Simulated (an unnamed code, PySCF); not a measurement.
Reaction R1 + 0.5 R2 → P1, each structure at its B3LYP-D3(BJ)/def2-TZVP stationary point, reached from a drawn start (curvature not checked).
R1: O2Sn (SMILES [O]=[Sn]=[O]), charge 0, multiplicity 1.
P1, O3Sn (SMILES [O]=[Sn]1[O][O]1) (charge 0, multiplicity 1):
```xyz
4

Sn     0.000    -0.436    -0.002
O     -0.002    -2.257    -0.008
O      0.807     1.346    -0.002
O     -0.805     1.347     0.012
```
R2: O2 (SMILES O=O), charge 0, multiplicity 3.

P less R. No zero-point or thermal terms; singlets are restricted closed shells; open shells are unrestricted; no spin–orbit coupling.

Frozen-core correlation throughout. In cc and def2 sets filled d and f shells under p-block atoms count as core. CBS: X⁻³ extrapolation of the correlation energy, Hartree–Fock from the larger set.

Codes used: the unnamed code with Gaussian orbitals; PySCF for the D3/D4 terms. Each number belongs to the level named beside it. Elements past Kr take the def2 small-core potentials, without spin–orbit coupling.

PBE/def2-TZVPP gives 23.85 kcal/mol for the reaction energy.

How do the other levels lie against it? Give each less PBE: PBE-D3(BJ)/def2-TZVPP, r2SCAN/def2-TZVPP, PBE0/def2-TZVPP, wB97M-V/def2-TZVPP, B2PLYP/def2-TZVPP, MP2/CBS(def2-TZVPP, def2-QZVPP), CCSD(T)/CBS(def2-TZVPP, def2-QZVPP).

PBE-D3(BJ)/def2-TZVPP -0.36; r2SCAN/def2-TZVPP 1.11; PBE0/def2-TZVPP 2.01; wB97M-V/def2-TZVPP -2.05; B2PLYP/def2-TZVPP 1.86; MP2/CBS(def2-TZVPP, def2-QZVPP) -3.30; CCSD(T)/CBS(def2-TZVPP, def2-QZVPP) -5.80 kcal/mol. 3 of 7 lie above PBE; the widest gap is to CCSD(T)/CBS(def2-TZVPP, def2-QZVPP).
